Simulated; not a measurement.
Reactions of `N=CS[CH2][AlH2]`.

Isolated molecules relaxed with PBE0-D4/def2-TZVP; ΔE leaves out vibrations. CCSD(T)/CBS adds triple-zeta CCSD(T) − MP2 to the extrapolated MP2 energy (def2 sets, frozen cores). This one scheme is used for every species. One conformer a species, not always the lowest. Close contacts that the SMILES don't draw, and that count in the energies: Al···S 2.51 Å in `N=CS[CH2][AlH2]`.

**Question.** Order these by ΔE at CCSD(T)/CBS, lowest first. (Best estimate.)
A. `N=CS[CH2][AlH2]` + `N[SiH3]` → `[AlH2][NH][SiH3]` + `CSC=N`
B. `N=CS[CH2][AlH2]` + BH₃ → `B[CH2][AlH2]` + `N=CS`
C. `N=CS[CH2][AlH2]` + H₂ → `[CH3][AlH2]` + `N=CS`
D. `N=CS[CH2][AlH2]` + `C=C=C[SiH3]` → `C=C=[C]([AlH2])[SiH3]` + `CSC=N`
E. `N=CS[CH2][AlH2]` + H₂O → `[OH][AlH2]` + `CSC=N`
F. `N=CS[CH2][AlH2]` + `O=CN[SiH3]` → `O=C[N]([AlH2])[SiH3]` + `CSC=N`
G. `N=CS[CH2][AlH2]` + `O[Si](F)(F)F` → `F[Si](F)(F)[AlH2]` + `N=CSCO`
H. `N=CS[CH2][AlH2]` → `CC(=S)[NH][AlH2]`

**Answer.** H (-148.9 kJ/mol), E (-135.3 kJ/mol), A (-106.8 kJ/mol), F (-90.7 kJ/mol), B (-77.0 kJ/mol), C (-48.6 kJ/mol), D (-38.2 kJ/mol), G (+215.8 kJ/mol).

Largest T1 diagnostic: 0.017, for `CC(=S)[NH][AlH2]`.

Wall times of runs on species here (2 to 12 atoms): PBE0-D4/def2-TZVP relaxation (19 runs), 0.15 to 41 s each; PBE0-D4/def2-TZVP vibrational analysis (14 runs), 0.15 s to 2.7 min each. They ran on 2 to 4 threads of various AMD EPYC and Arm Neoverse processors (where recorded). Some hosts were shared, and the program was a development build.
